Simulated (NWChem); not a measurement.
AlNH₃Cl₃; SMILES of its parts N.[Cl][Al]([Cl])[Cl]

```xyz
8

Al     0.0000     0.0000     0.0122
Cl     0.4088    -2.0435     0.4095
Cl    -1.9741     0.6678     0.4096
Cl     1.5653     1.3758     0.4094
N      0.0000     0.0000    -2.0019
H      0.7190     0.6319    -2.3614
H     -0.9067     0.3066    -2.3615
H      0.1879    -0.9386    -2.3613
```
Atoms are numbered in this order, from 1.

Level: PBE0/def2-SVP (NWChem), optimised geometry, unscaled harmonic frequencies. 

### Question
List the harmonic frequencies with IR intensities, and the thermochemistry.

### Answer
| frequency (cm⁻¹) | IR intensity (km/mol) |
|---|---|
| 105 | 0.0 |
| 123 | 8.5 |
| 123 | 8.5 |
| 158 | 0.1 |
| 158 | 0.1 |
| 199 | 39.8 |
| 382 | 9.5 |
| 495 | 38.6 |
| 547 | 56.7 |
| 547 | 56.7 |
| 688 | 153.5 |
| 688 | 153.5 |
| 1228 | 260.6 |
| 1613 | 24.8 |
| 1613 | 24.8 |
| 3477 | 30.9 |
| 3608 | 74.8 |
| 3608 | 74.8 |

```yaml
zero_point_energy: 27.7 kcal/mol
thermal correction to the enthalpy at 298.15 K (with zero-point energy): 33.2 kcal/mol
heat capacity Cv: 24.4 cal/(mol K)
entropy at 298.15 K and 1 atm (symmetry number 3): 88.1 cal/(mol K)
dipole_moment: 6.46 D
```

Rigid rotor and harmonic oscillator.
